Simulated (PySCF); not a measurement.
Someone meant to run BHANDHLYP/6-31G in PySCF on C₄H₉O₂, doublet, at a GFN2-xTB geometry.

The PySCF input:
```python
from pyscf import gto, scf, dft

mol = gto.Mole()
mol.atom = '''
    C     2.44720157   -1.02129477   -0.29635060
    O     1.31676909   -0.31157840   -0.56482361
    C     0.46231554   -0.08512686    0.52738208
    C    -0.78380904    0.65705136    0.03786570
    C    -1.61114882   -0.21861877   -0.89911877
    O    -1.50405380    1.02912239    1.19478465
    H     2.49622399   -1.62128075    0.59445259
    H     3.01296153   -1.27236533   -1.17078493
    H     0.96125851    0.52642872    1.29154708
    H     0.16494208   -1.03486274    0.99342648
    H    -0.45069934    1.55649950   -0.50506031
    H    -1.99146486   -1.08315486   -0.35897983
    H    -2.45194472    0.34093376   -1.30519436
    H    -0.98589222   -0.55808424   -1.71957734
    H    -2.34446278    1.41346813    0.92181169
'''
mol.basis = '6-31g'
mol.spin = 1
mol.verbose = 3
mol.build()

mf = dft.UKS(mol)
mf.xc = '0.5*HF + B88, LYP'
mf.kernel()
```

The log (banner, timings and long lists left out):

```
converged SCF energy = -328.433976134191  <S^2> = 0.76587461  2S+1 = 2.0158121
```

Q: What went wrong, and how is it mended?

A: The exchange weights add up to more than one. The run ends without an error, but with the wrong result: -328.43398 Eh against -307.91772 Eh for the correct input (-20.52 Eh). Signs: functional in use 0.5*HF + B88, LYP in place of bhandhlyp; <S^2> 0.77 in place of 0.75. Mend: '0.5*HF + 0.5*B88, LYP'.
```diff
 mf = dft.UKS(mol)
-mf.xc = '0.5*HF + B88, LYP'
+mf.xc = 'bhandhlyp'
 mf.kernel()
```
